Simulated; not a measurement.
Trial structure: ZrF2(OH)2, start shape: square pyramidal with the centre at the apex.

```xyz
7

Zr     0.3295     0.4356     0.9271
F      2.4699     0.4356    -0.0710
F      0.3295     2.5760    -0.0710
O     -1.8939     0.4356    -0.1097
H     -1.8939     0.4356    -1.0797
O      0.3295    -1.7878    -0.1097
H      0.3295    -2.5308     0.5138
```
Charge 0, spin multiplicity 1.

### Question
What does the optimisation end at, by PBE0-D3(BJ)/def2-TZVP with def2 ECPs, restricted?

### Answer
After 18 energy evaluations the energy has fallen by 904.0 kJ/mol and the intended bonds are there, in a shape that is tetrahedral. The end point (C2v): minimum.

Final distances Zr1–F2 1.913 Å, Zr1–F3 1.913 Å, Zr1–O4 1.910 Å, Zr1–O6 1.910 Å; angles at Zr1 109, 109, 109, 109, 109, 112°.

Bonds are judged by distance (1.2 times the sum of covalent radii, 1.32 for bridging hydrogen, 1.5 where pieces are held stiffly; atoms across a flat four-ring of two O, N, S or halogen bridges, and doubly bridged s-block atoms, are not joined).
